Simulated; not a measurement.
Species: Am LXXXIII. Configuration: [Ne] 3s1.5 3p1 4f0.5 (fractional occupations, a model configuration).

Calculated with a radial shooting solver on a logarithmic mesh with Libxc functionals: scalar-relativistic Kohn-Sham, B86b exchange with PBE correlation, spin-polarised, spherical densities, point nucleus; open shells are filled with parallel spins first (spin-orbit coupling, left out, can overturn this in heavy ions).

Energy parts (eV):
total: -565856.97
kinetic: 716847.68
electron-nucleus: -1314884.38
Hartree: 37905.29
exchange-correlation: -5725.56

Orbitals (lengths in bohr, moments of r in powers of bohr):
| orbital | occ. | eigenvalue (eV) | <1/r> |
|---|---|---|---|
| 1s up | 1 | -133948.9 | 130.8 |
| 1s down | 1 | -133940.1 | 130.8 |
| 2s up | 1 | -31671.77 | 31.16 |
| 2s down | 1 | -31663.76 | 31.16 |
| 2p up | 3 | -27423.49 | 25.48 |
| 2p down | 3 | -27414.14 | 25.48 |
| 3s up | 1 | -12861.15 | 12.34 |
| 3s down | 0.5 | -12821.27 | 12.35 |
| 3p up | 1 | -11637.88 | 10.74 |
| 3p down | 0 | -11598.61 | 10.75 |
| 3d up | 0 | -10868.43 | 9.931 |
| 3d down | 0 | -10836.17 | 9.946 |
| 4s up | 0 | -6852.904 | 6.478 |
| 4s down | 0 | -6829.884 | 6.476 |
| 4f up | 0.5 | -5901.704 | 5.342 |
| 4f down | 0 | -5869.175 | 5.329 |

The highest occupied level is 4f up at -5901.7 eV. The configuration is held as typed, so some empty levels lie below it. The density falls to 0.001 e/bohr^3 at r = 0.55 bohr.

The calculation behind this took 0.16 s on one thread (processor not recorded).
